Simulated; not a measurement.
Q: Ac LXXIX, configuration [Ne] 3s1. Method: Dirac Kohn-Sham, BLYP, spin-unpolarised, spherical densities, finite nucleus; Fermi nuclear charge, rms radius 5.6697 fm; computed with a radial shooting solver on a logarithmic mesh with Libxc functionals. Some entries of the table are withheld. Estimate them.

orbital  occ.  eigenvalue (eV)  r(max) (bohr)  <r> (bohr)
1s1/2       2        -114585.5       0.008613     0.01432
2s1/2       2              (1)        0.05068     0.05865
2p1/2       2        -26467.10        0.03638     0.04759
2p3/2       4        -23112.06        0.04476     0.05704
3s1/2       1              (2)         0.1364      0.1424
3p1/2       0              (3)            (4)         (5)
3p3/2       0              (6)            (7)         (8)
4s1/2       0        -6031.432         0.2706         (9)

A: 
(1) 2s1/2 eigenvalue (eV): -27055.48
(2) 3s1/2 eigenvalue (eV): -11149.69
(3) 3p1/2 eigenvalue (eV): -10945.48
(4) 3p1/2 r(max) (bohr): 0.1254
(5) 3p1/2 <r> (bohr): 0.1324
(6) 3p3/2 eigenvalue (eV): -10013.25
(7) 3p3/2 r(max) (bohr): 0.1399
(8) 3p3/2 <r> (bohr): 0.1463
(9) 4s1/2 <r> (bohr): 0.2675

The calculation behind this took 0.06 s (wall time) on one thread (processor not recorded).
